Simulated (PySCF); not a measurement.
CaCl, SMILES [Cl][Ca+], charge +1. Atoms are numbered in the order given.

```xyz
2

Ca     0.0000     0.0000    -1.0652
Cl     0.0000     0.0000     1.2531
```
Charge +1, spin multiplicity 1.

Geometry optimised at PBE-D3(BJ)/def2-TZVPD. The spin state was assumed, not searched.

These are PySCF with ωB97X/def2-TZVPD values and carry that method's errors.

Mulliken values depend strongly on the basis, most of all with diffuse functions as here. Atomic charges (e):

| atom | IAO | meta-Löwdin | Mulliken |
|---|---|---|---|
| Ca1 | 1.89 | 1.74 | 1.61 |
| Cl2 | -0.89 | -0.74 | -0.61 |
